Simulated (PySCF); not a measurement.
Predicted microwave data (PBE0-D3(BJ)/def2-SVP geometry optimisation, gas phase in PySCF 2.14.0) for one isomer of C5H10GeO:

```
Rotational constants : A = 4252, B = 836.6, C = 725.3 MHz
Dipole components    : |μa| = 0.40 D, |μb| = 0.27 D, |μc| = 0.71 D
Inertial defect      : -26.12 u·Å²
κ                    : -0.94
```

Task: Which candidate fits, each taken in the one conformer that was computed?
A. `[CH3:1][C:2]1=[CH:3][CH2:4][C@@H:5]1[O:6][GeH3:7]` with C4–C5–O6–Ge7 80°
B. `[OH:1][CH2:2][C@H:3]1[CH:4]=[CH:5][CH2:6][GeH2:7]1` with H–O1–C2–C3 -178°, O1–C2–C3–C4 -66°, C2–C3–C4–C5 108°, C4–C5–C6–Ge7 11°, C5–C6–Ge7–C3 -15°, C2–C3–Ge7–C6 -105°
C. `[CH2:1]=[CH:2][CH2:3]/[CH:4]=[CH:5]/[O:6][GeH3:7]` with C1–C2–C3–C4 120°, C2–C3–C4–C5 -21°, C4–C5–O6–Ge7 0°
D. `[CH2:1]=[C:2]1[CH2:3][CH:4]([O:5][GeH3:6])[CH2:7]1` with C3–C4–O5–Ge6 179°, C1–C2–C3–C4 155°, C2–C3–C4–O5 138°, C3–C4–C7–C2 -17°, C1–C2–C7–C4 -155°
E. `[GeH3:1][O:2][C@H:3]1[CH2:4][C:5]12[CH2:6][CH2:7]2` with Ge1–O2–C3–C4 -6°
F. `[CH3:1][O:2][C@@H:3]1[CH:4]=[CH:5][CH2:6][GeH2:7]1` with C1–O2–C3–C4 -172°, O2–C3–C4–C5 -130°, C4–C5–C6–Ge7 7°, C5–C6–Ge7–C3 -9°, O2–C3–Ge7–C6 127°

Result: A. It is CC1=CC[C@@H]1[O][GeH3], a near-prolate asymmetric top, point group C1. The candidates at the same level (rigid rotor, commonest isotopes):

| SMILES | A (MHz) | B (MHz) | C (MHz) | μa (D) | μb (D) | μc (D) | Δ (u·Å²) | point group | rotor |
| --- | --- | --- | --- | --- | --- | --- | --- | --- | --- |
| C=CC/C=C/[O][GeH3] | 7131 | 560.8 | 533.1 | 0.96 | 1.11 | 0.02 | -23.89 | C1 | near-prolate asymmetric top |
| C=C1CC([O][GeH3])C1 | 7301 | 684.9 | 645.2 | 0.82 | 0.76 | 0.58 | -23.83 | C1 | near-prolate asymmetric top |
| CC1=CC[C@@H]1[O][GeH3] | 4252 | 836.6 | 725.3 | 0.40 | 0.27 | 0.71 | -26.12 | C1 | near-prolate asymmetric top |
| [GeH3][O][C@H]1CC12CC2 | 4250 | 937.1 | 881.5 | 0.10 | 0.28 | 1.10 | -84.87 | C1 | near-prolate asymmetric top |
| OC[C@H]1C=C[CH2][GeH2]1 | 2387 | 1734 | 1329 | 1.71 | 0.45 | 0.00 | -122.96 | C1 | asymmetric top |
| CO[C@@H]1C=C[CH2][GeH2]1 | 2767 | 1577 | 1063 | 0.30 | 0.48 | 0.79 | -27.47 | C1 | asymmetric top |

`[GeH3][O][C@H]1CC12CC2` has C 22 % too high; `C=C1CC([O][GeH3])C1` has A 72 % too high; `OC[C@H]1C=C[CH2][GeH2]1` has B 107 % too high; `CO[C@@H]1C=C[CH2][GeH2]1` has B 89 % too high; `C=CC/C=C/[O][GeH3]` has A 68 % too high. No structure here is proved a minimum.

Timing: 6 timed runs behind this (PBE0-D3(BJ)/def2-SVP geometry optimisation; inputs of 17 atoms) took 1.7 to 3.3 min of wall time each (median 2.5 min), on one thread of various Arm Neoverse processors. The hosts were shared with other jobs.
